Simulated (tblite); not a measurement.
Species: C6H8GeO2.
SMILES with atom numbers: `[CH3:1][GeH2:2][CH2:3][C:4]#[C:5][C:6](=[O:7])[CH:8]=[O:9]` (hydrogens: H10, H11, H12 on C1; H13, H14 on Ge2; H15, H16 on C3; H17 on C8)

Computed with GFN2-xTB (tblite), gas phase: L-BFGS steps from a force-field or distance-geometry start until the largest atomic force falls under 0.01 eV/Å.

Step 72: E = -730.7042 eV
```
atom  x, y, z in Å  |  force x, y, z in eV/Å
C1     -2.1526    1.3337    0.5188   -0.019  -0.033  -0.002
Ge2    -2.3434   -0.5478   -0.0245   -0.009   0.034   0.072
C3     -0.6559   -1.5995    0.2833    0.038  -0.024   0.011
C4      0.4978   -0.9551   -0.2507   -0.015  -0.013  -0.009
C5      1.4763   -0.3759   -0.6649   -0.026   0.002  -0.008
C6      2.6625    0.2830   -1.0721   -0.027   0.004   0.025
O7      3.0030    0.5180   -2.2122   -0.003  -0.025   0.009
C8      3.5486    0.7134    0.1006   -0.024   0.035  -0.034
O9      3.2806    0.5680    1.2588    0.008  -0.003  -0.017
H10    -1.7551    1.4367    1.5264    0.008  -0.069  -0.054
H11    -3.1122    1.8408    0.4806   -0.040   0.009   0.000
H12    -1.4812    1.8358   -0.1713    0.073   0.033   0.011
H13    -2.7353   -0.6429   -1.4750    0.045  -0.011   0.006
H14    -3.4224   -1.2654    0.7543    0.040   0.017   0.000
H15    -0.7924   -2.5829   -0.1711    0.034   0.029  -0.074
H16    -0.5079   -1.7433    1.3560   -0.077   0.033   0.047
H17     4.4827    1.1952   -0.2469   -0.005  -0.017   0.017
```

Step 73: E = -730.7053 eV
```
atom  x, y, z in Å  |  force x, y, z in eV/Å
C1     -2.1479    1.3355    0.5238   -0.015   0.058  -0.046
Ge2    -2.3437   -0.5462   -0.0167   -0.027   0.040   0.047
C3     -0.6595   -1.6094    0.2707    0.029  -0.023   0.027
C4      0.4978   -0.9636   -0.2521   -0.014  -0.012  -0.017
C5      1.4809   -0.3851   -0.6564   -0.001   0.034  -0.033
C6      2.6650    0.2753   -1.0685    0.036  -0.007  -0.005
O7      3.0121    0.4890   -2.2122   -0.046  -0.034   0.112
C8      3.5472    0.7309    0.1006   -0.052   0.055  -0.036
O9      3.2755    0.6087    1.2614    0.034  -0.001  -0.105
H10    -1.7894    1.4370    1.5473   -0.004  -0.057  -0.095
H11    -3.1005    1.8575    0.4429    0.051  -0.046   0.018
H12    -1.4408    1.8274   -0.1437   -0.001  -0.026   0.088
H13    -2.7519   -0.6372   -1.4646    0.050  -0.015   0.023
H14    -3.4149   -1.2638    0.7737    0.039   0.023  -0.008
H15    -0.8033   -2.5840   -0.2001    0.039   0.027  -0.071
H16    -0.5142   -1.7713    1.3411   -0.072   0.031   0.050
H17     4.4806    1.2114   -0.2571   -0.047  -0.047   0.051
```

Step 74: E = -730.7069 eV
```
atom  x, y, z in Å  |  force x, y, z in eV/Å
C1     -2.1495    1.3360    0.5215    0.029  -0.002  -0.142
Ge2    -2.3428   -0.5445   -0.0185   -0.013   0.031   0.011
C3     -0.6619   -1.6116    0.2694    0.015   0.005   0.036
C4      0.4991   -0.9653   -0.2424   -0.028  -0.016  -0.024
C5      1.4808   -0.3862   -0.6484    0.034   0.062  -0.048
C6      2.6627    0.2762   -1.0649    0.045  -0.031   0.018
O7      3.0081    0.4852   -2.2096   -0.053  -0.027   0.079
C8      3.5503    0.7343    0.0993   -0.036   0.065  -0.119
O9      3.2838    0.6124    1.2602    0.030   0.000  -0.019
H10    -1.7944    1.4312    1.5402    0.053  -0.041   0.110
H11    -3.0962    1.8591    0.4415   -0.096   0.008   0.005
H12    -1.4411    1.8350   -0.1357    0.049  -0.024   0.014
H13    -2.7480   -0.6412   -1.4667    0.035  -0.013   0.026
H14    -3.4054   -1.2629    0.7794    0.011   0.020  -0.010
H15    -0.8058   -2.5815   -0.2095    0.039   0.004  -0.070
H16    -0.5292   -1.7785    1.3401   -0.047   0.016   0.062
H17     4.4825    1.2142   -0.2658   -0.068  -0.057   0.070
```

**Question.** Estimate the geometry and energy of step 75. (The exact step hangs on the optimiser's Hessian estimate; all steps are aligned on step 74, rigid shifts and turns removed.)

**Answer.** E = -730.7088 eV, largest force 0.103 eV/Å
```
atom  x, y, z in Å  |  force x, y, z in eV/Å
C1     -2.1448    1.3357    0.5206   -0.005  -0.001   0.013
Ge2    -2.3403   -0.5434   -0.0173   -0.013   0.015  -0.024
C3     -0.6611   -1.6139    0.2681    0.001   0.022   0.011
C4      0.4995   -0.9663   -0.2430   -0.033  -0.016  -0.007
C5      1.4783   -0.3844   -0.6518    0.044   0.057  -0.038
C6      2.6623    0.2750   -1.0665    0.036  -0.025   0.003
O7      3.0127    0.4763   -2.2111   -0.047  -0.023   0.074
C8      3.5447    0.7392    0.0984   -0.035   0.042  -0.087
O9      3.2745    0.6200    1.2590    0.025   0.006  -0.024
H10    -1.8020    1.4275    1.5479    0.018  -0.037  -0.007
H11    -3.0912    1.8595    0.4307   -0.067   0.005   0.011
H12    -1.4291    1.8336   -0.1261    0.087   0.000  -0.016
H13    -2.7517   -0.6407   -1.4648    0.039  -0.015   0.040
H14    -3.3991   -1.2595    0.7860   -0.004   0.015  -0.006
H15    -0.8052   -2.5808   -0.2166    0.037  -0.003  -0.049
H16    -0.5340   -1.7812    1.3393   -0.025   0.003   0.052
H17     4.4795    1.2153   -0.2628   -0.060  -0.044   0.054
```

The energy changes by -0.0019 eV. The first-order estimate −F·Δx gives -0.0025 eV and the mean of the old and new forces, exact on a quadratic surface, -0.0019 eV. The step makes an angle of 78° with the force vector and moves no atom by more than 0.015 Å.

What follows is the cost of the whole relaxation. The run took 1.6 s wall on one thread of an Arm Neoverse V1, on a shared host.
